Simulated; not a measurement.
The numbers below are computed, except where a source is named.
The americium ion Am+, configuration [Rn] 5f7 7s1. Code: a radial shooting solver on a logarithmic mesh with Libxc functionals. Model: scalar-relativistic Kohn-Sham, LDA (Slater exchange, Perdew-Wang correlation), spin-polarised, spherical densities, finite nucleus; open shells are filled with parallel spins first (spin-orbit coupling, left out, can overturn this in heavy ions); Fermi nuclear charge, rms radius 5.9048 fm.

Radial electron density D(r) = 4 pi r^2 rho(r):

| r (bohr) | D(r) (e/bohr) | spin D(r) |
|---|---|---|
| 0.001003 | 26.17 | 0.000582 |
| 0.001382 | 38.69 | 0.000842 |
| 0.001888 | 55.08 | 0.00116 |
| 0.0026 | 76.15 | 0.00153 |
| 0.00358 | 99.91 | 0.00184 |
| 0.004931 | 122.2 | 0.00193 |
| 0.00679 | 136.5 | 0.00158 |
| 0.009351 | 137.1 | 0.000671 |
| 0.01277 | 126.8 | -0.000410 |
| 0.01759 | 121.9 | -0.000734 |
| 0.02423 | 142.7 | 0.000427 |
| 0.03336 | 179.2 | 0.00107 |
| 0.04595 | 184.1 | -0.00128 |
| 0.06327 | 153.8 | 0.0116 |
| 0.08644 | 160.5 | 0.113 |
| 0.119 | 181.4 | 0.460 |
| 0.1639 | 131.9 | 1.12 |
| 0.2258 | 119.9 | 1.52 |
| 0.3109 | 126.7 | 0.715 |
| 0.4282 | 66.72 | 0.0293 |
| 0.5896 | 44.17 | 2.17 |
| 0.8055 | 34.71 | 5.48 |
| 1.109 | 18.98 | 5.90 |
| 1.528 | 10.94 | 3.44 |
| 2.104 | 4.670 | 1.35 |
| 2.897 | 1.353 | 0.671 |
| 3.99 | 0.4068 | 0.352 |
| 5.451 | 0.09608 | 0.0946 |
| 7.506 | 0.008077 | 0.00807 |
| 10.34 | 0.0001597 | 0.000160 |

D(r) has 4 maxima, at r = 0.00803, 0.0404, 0.113, 0.278 bohr, and minima at 0.0164, 0.0713, 0.199 bohr, inside which lie 1.82, 10.80, 30.13 electrons.

The calculation behind this needed 0.38 s of wall time on one thread (processor not recorded).
